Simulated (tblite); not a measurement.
Species: C₃H₁₁GeOSi (doublet state).
SMILES with atom numbers: `[CH2:1][CH2:2][GeH2:3][O:4][SiH2:5][CH3:6]` (hydrogens: H7, H8 on C1; H9, H10 on C2; H11, H12 on Ge3; H13, H14 on Si5; H15, H16, H17 on C6)

Computed with GFN2-xTB (tblite), gas phase: L-BFGS steps from a force-field or distance-geometry start until the largest atomic force falls under 0.01 eV/Å.

Geometry at step 7:
```
atom  x, y, z in Å
C1     -3.0965    0.6192    0.9254
C2     -2.6010   -0.6126    0.2896
Ge3    -0.8713   -0.4199   -0.6346
O4      0.4674   -0.1498    0.4500
Si5     1.9364    0.0642   -0.2203
C6      3.2782    0.3355    1.0752
H7     -3.8045    0.5546    1.7367
H8     -2.9071    1.5611    0.4286
H9     -3.2867   -0.8619   -0.5370
H10    -2.5844   -1.4788    0.9630
H11    -0.4641   -1.6454   -1.4032
H12    -0.8320    0.7797   -1.5383
H13     1.8212    1.2299   -1.1008
H14     2.2070   -1.1481   -0.9975
H15     4.2061    0.4660    0.5244
H16     3.1178    1.2299    1.6715
H17     3.4066   -0.5117    1.7437
```

**Question.** Give the atomic forces at this geometry.

**Answer.** 
```csv
atom,Fx (eV/Å),Fy (eV/Å),Fz (eV/Å)
C1,0.103,-0.123,0.007
C2,-0.337,0.066,0.050
Ge3,-0.152,0.012,-0.059
O4,0.195,0.055,0.229
Si5,0.086,0.009,0.119
C6,0.042,0.016,-0.009
H7,0.226,0.154,-0.085
H8,-0.168,-0.158,0.207
H9,0.002,-0.213,-0.017
H10,-0.113,0.220,-0.022
H11,-0.041,-0.111,-0.146
H12,-0.073,0.049,-0.129
H13,0.145,0.063,-0.106
H14,0.167,-0.028,-0.116
H15,-0.014,0.005,0.130
H16,-0.010,-0.120,-0.018
H17,-0.058,0.105,-0.033
```

The largest, 0.35 eV/Å, acts on C2; the rms over all components is 0.122 eV/Å. The forces sum to zero within rounding, as they must for an isolated molecule in no field.

**Question.** Give the force on C2 in Eh/bohr and in nN.

**Answer.** 0.347 eV/Å ÷ 51.422 = 0.00675 Eh/bohr, and 0.347 eV/Å × 1.602 = 0.56 nN.

**Question.** How far is this geometry from the end of the optimisation?

**Answer.** 0.439 eV above it, and 1.329 Å rms away after alignment. The bonds farthest from their final lengths, with half the difference of the two atoms' forces along the bond (positive lengthens):

```tsv
bond	now (Å)	final (Å)	force along bond (eV/Å)
C2–Ge3	1.971	2.082	+0.10
Ge3–H11	1.503	1.538	+0.09
C1–C2	1.472	1.437	-0.16
Ge3–H12	1.502	1.518	+0.04
Si5–C6	1.885	1.900	-0.06
C2–H9	1.103	1.089	-0.05
```

The angle farthest from its final value is Ge3–O4–Si5, 117.2° against 151.4°.

Of the 6 listed bonds off by 0.010 Å or more, this force points towards the final length in 5.

What follows is the cost of the whole relaxation. Hardware: Arm Neoverse V2, one thread, shared host with 96 logical CPUs at a one-minute load of 58. Cost: 1.1 s wall.
